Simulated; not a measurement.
Consider the ligand exchange at the Si–N bond: `[SiH3]C1=CN1[SiH3]` + `O[SiH](F)[SiH3]` → `F[SiH]([SiH3])O[SiH3]` + `[SiH3]C1=CN1`.

Gas-phase electronic energies from the program, PBE0-D4/def2-TZVP geometries. CCSD(T)/CBS adds triple-zeta CCSD(T) − MP2 to the extrapolated MP2 energy (def2 sets, frozen cores). DFT in def2-TZVPP. One conformer a species, not always the lowest.

```tsv
level	ΔE (kJ/mol)
B2PLYP	-76.4
MP2/def2-TZVPP	-73.7
MP2/def2-QZVPP	-73.9
SCS-MP2/def2-QZVPP	-79.2
```

(1) What does CCSD(T)/CBS give? (Estimate.)

Largest T1 diagnostic among the species: 0.014.

Answers

(1) Computed: -77.5 kJ/mol. The listed levels differ from it by 1.1, 3.8, 3.6, -1.7 kJ/mol.

In def2-TZVPP, CCSD(T) changes the Hartree–Fock value by +17.1 kJ/mol (the triples alone add +4.5 kJ/mol) and MP2 changes it by +21.4 kJ/mol. From PBE to PBE0 (25 % exact exchange), in def2-TZVPP and without D4, ΔE moves by −6.9 kJ/mol.

CCSD(T)/CBS has its own doubt, a few kJ/mol and more with outer-core shells, so smaller differences from it don't rank the levels.

Wall-clock times of runs on species here (9 to 12 atoms): PBE0-D4/def2-TZVPP single point (4 runs), 3 to 4.4 s each; PBE0-D4/def2-TZVP vibrational analysis (3 runs), 2.1 to 5 min each. They ran on 2 to 4 threads of Arm Neoverse V1 or Arm Neoverse V2 (where recorded). Some hosts were shared, so the times are rough. The program was a development build.
